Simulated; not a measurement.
Ideal-gas functions of ClH5OSi2, SMILES `O[SiH]([SiH3])Cl` at 400 K and 1 bar, from a frequency run at PBE0-D4/def2-TZVP.

Molar mass 112.66 g/mol, point group C1 (symmetry number 1), electronic degeneracy 1, moments of inertia 119.222, 234.817, 323.372 u Å². Harmonic wavenumbers (cm⁻¹, unscaled): 92, 113, 180, 209, 292, 404, 502, 519, 548, 748, 815, 846, 869, 930, 934, 948, 2205, 2222, 2233, 2240, 3905.

Use S(trans) = R[1.5 ln M + 2.5 ln T − 1.1517]; rotational temperatures θ = 24.2544 K / I; S(rot) = R[ln(√π/σ · √(T³/θAθBθC)) + 1.5]; for each mode x = 1.438777 ν̃/T, S = R[x/(eˣ − 1) − ln(1 − e⁻ˣ)] and H = RT x/(eˣ − 1); 1 cm⁻¹ = 0.0119627 kJ/mol; R = 8.31446 J/(mol·K).

Q: By hand: the entropy, in J/(mol·K).

A: Translation 173.9. Rotation: θ = 0.2034, 0.1033, 0.075 K, giving 118.8. Vibration, mode by mode: 17.55, 15.86, 12.07, 10.88, 8.28, 5.90, 4.45, 4.24, 3.90, 2.21, 1.83, 1.67, 1.57, 1.31, 1.30, 1.25, 0.03, 0.03, 0.02, 0.02, 0.00, in all 94.4. Electronic 0.0. Sum 387.1 J/(mol·K).

Q: By hand: H − E and G − E in kJ/mol, counted from the electronic energy.

A: Zero-point energy ½ × 21754 × 0.0119627 = 130.1; thermal vibration 20.2; translation, rotation and pV give 4 RT = 13.3. H − E = 163.6 kJ/mol, and G − E = 163.6 − 400 × 387.1/1000 = 8.8 kJ/mol.

Vibration gives 24 % of the entropy, 33.4 J/(mol·K) of it from the modes under 150 cm⁻¹: soft modes count most, and the harmonic formula is weakest for them. The sum counts one conformer and one mirror image; others add a mixing term.

Wall-clock times of runs on this molecule (9 atoms): PBE0-D4/def2-TZVP relaxation, 41 s; PBE0-D4/def2-TZVP vibrational analysis, 3.2 min. They ran on 2 threads (processor not recorded). The program was a development build.
